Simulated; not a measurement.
Geometry optimisation, RKS PBE-D4/6-31G*.

The input (input.yaml):

```yaml
crystal:
  periodic: [false, false, false]
  atoms:
    - { symbol: C, position_ang: [0.5029, -2.1361, -0.2838] }
    - { symbol: Si, position_ang: [1.0487, -0.3675, -0.0048] }
    - { symbol: C, position_ang: [-0.429, 0.8519, 0.0739] }
    - { symbol: "N", position_ang: [-0.7988, 1.3908, -1.1097] }
    - { symbol: C, position_ang: [-0.9146, 1.1524, 1.2659] }
    - { symbol: F, position_ang: [-1.9416, 2.0435, 1.3967] }
    - { symbol: H, position_ang: [-0.08, -2.1606, -1.2284] }
    - { symbol: H, position_ang: [1.3317, -2.7745, -0.362] }
    - { symbol: H, position_ang: [-0.1976, -2.408, 0.5563] }
    - { symbol: H, position_ang: [-1.49518, 0.72698, -0.11519] }
    - { symbol: H, position_ang: [1.8097, -0.2947, 1.2881] }
    - { symbol: H, position_ang: [-1.4584, 2.1966, -0.939] }
    - { symbol: H, position_ang: [-0.1939, 1.6001, -1.8082] }
    - { symbol: H, position_ang: [-0.6389, 0.8091, 2.2736] }
basis:
  gaussian: { orbitals: "6-31G*" }
hamiltonian:
  xc: pbe
  dispersion: d4
relax:
  f_tol: 0.02
  max_steps: 50
output:
  orbitals: {}
```

Launched with:

```bash
$ dft run input.yaml --threads 2 --pin off --max-ram 3072MiB --backend cpu --events-out ev --progress --plain --runs-dir out
```

Question: Where does it end, and by what steps?

Answer: The run converged. After 22 steps the energy has fallen by 5.657 eV; H10 moved furthest, 1.91 Å. Parted: C3–H10. Joined: C5–H10.

| step | energy less start (eV) | largest force component (eV/Å) | accepted |
| --- | --- | --- | --- |
| 0 | 0.0000 | 5.056 | yes |
| 1 | -1.4274 | 2.642 | yes |
| 2 | -2.0216 | 1.521 | yes |
| 3 | -2.5027 | 2.058 | yes |
| 4 | -3.0370 | 1.548 | yes |
| 5 | -3.4243 | 1.309 | yes |
| 6 | -3.9134 | 1.295 | yes |
| 7 | -4.3372 | 1.407 | yes |
| 8 | -4.7808 | 0.963 | yes |
| 9 | -5.0124 | 0.945 | yes |
| 10 | -5.1845 | 0.586 | yes |
| 11 | -5.3056 | 0.720 | yes |
| 12 | -5.4182 | 0.406 | yes |
| 13 | -5.5105 | 0.272 | yes |
| 14 | -5.5725 | 0.277 | yes |
| 15 | -5.6069 | 0.576 | yes |
| 16 | -5.6149 | 0.698 | yes |
| 17 | -5.6448 | 0.137 | yes |
| 18 | -5.6518 | 0.122 | yes |
| 19 | -5.6548 | 0.096 | yes |
| 20 | -5.6564 | 0.061 | yes |
| 21 | -5.6568 | 0.026 | yes |
| 22 | -5.6568 | 0.019 | yes |

```xyz
14
Properties=species:S:1:pos:R:3
C 0.814 -1.981 -0.787
Si 0.827 -0.539 0.468
C -0.531 0.629 0.221
N -1.146 0.961 -0.956
C -0.981 1.501 1.358
F -1.040 2.857 0.959
H 0.829 -1.601 -1.824
H 1.718 -2.601 -0.663
H -0.068 -2.633 -0.668
H -2.009 1.217 1.661
H 0.712 -1.027 1.892
H -1.412 1.941 -1.073
H -0.856 0.492 -1.812
H -0.310 1.416 2.228
```

Whether the end is a true minimum wasn't checked by a vibrational analysis.

Run time: 69 s on 2 threads of Arm Neoverse V1 (shared host), peak memory 0.15 GiB.
